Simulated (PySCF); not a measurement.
An unknown shows these calculated signals:

$^{1}$H NMR (400 MHz, computed): δ 6.60 (m, 1H), 6.55 (br s, 1H), 6.48 (m, 1H), 6.24 (d, 1H), 6.24 (br s, 1H).

$^{13}$C{$^{1}$H} NMR (computed): δ 156.1 (C), 139.3 (CH), 137.3 (C), 136.4 (CH), 133.6 (CH2), 128.1 (CH).

Gas phase, single conformer, non-relativistic Hamiltonian. Shielding tensors at PBE0/pcSseg-1 (GIAO); geometry from GFN2-xTB; PySCF.

Referencing at the same level of theory: TMS for $^{1}$H and $^{13}$C.

**Question.** Which of these does the molecule contain: an NH or NH2 group, a three-membered ring, a non-aromatic C=C double bond, a methoxy group?

**Answer.** 
- An NH or NH2 group: no.
- A three-membered ring: no.
- A non-aromatic C=C double bond: yes.
- A methoxy group: no.

The data belong to `C=C1C=CC=C1Cl`, C$_{6}$H$_{5}$Cl; they needn't prove each group on their own.

Carbon signals by region: 6 in the sp2 and nitrile region (100–160 ppm).

Carbons that carry Cl, above all several Cl atoms, come out too deshielded, partly because spin–orbit coupling is missing. Shifts are as computed. Against solution values, carbons near 30 ppm lie about +3 ppm off and those near 130 ppm about +5 ppm; carbons on Cl a further +6 ppm. Of 1211 compounds with measured shifts, 218 miss one by over three times the rms of a fit or turn the order of signals round; such compounds aren't used in these exercises. No couplings were computed; multiplicities are counted from neighbouring protons, with m where these are inequivalent, close in shift, in a saturated or five-membered ring or joined by F or P, and br s for small geminal =CH2 splittings.

Time and hardware: the PBE0/pcSseg-1 NMR shielding run behind this (12 atoms in its input) took 18 s of wall time on one thread of Arm Neoverse V2, with a peak memory of 0.72 GiB. The host was shared with other jobs, which can slow a run.
